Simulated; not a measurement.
Q: Coherent X-ray form factor from a spherical all-electron density. Calculated with a radial shooting solver on a logarithmic mesh with Libxc functionals: non-relativistic Kohn-Sham, PBE, spin-polarised, spherical densities, point nucleus.

sin(theta)/lambda (1/angstrom)  f0 (electrons)
0.05                                    93.163
0.1                                     89.198
0.15                                    84.712
0.2                                     80.015
0.25                                    75.299
0.3                                     70.816
0.4                                     63.000
0.5                                     56.563
0.6                                     51.107
0.8                                     42.399
1                                       35.996
1.25                                    29.855
1.5                                     24.768
2                                       17.476

The species is in the configuration that NIST lists as its ground one. Which atom or ion scatters so?

A: Neutral americium, [Rn] 5f7 7s2. Extrapolating in s^2 from the first two rows gives f0(0) = 94.5, near the electron count 95; among species with that count, the fall with angle is slower the higher Z, and the table is that of Z = 95; from so few rows the species is fixed only to a neighbour or two.

Timing: the run behind this took 0.23 s of wall time on one thread (processor not recorded).
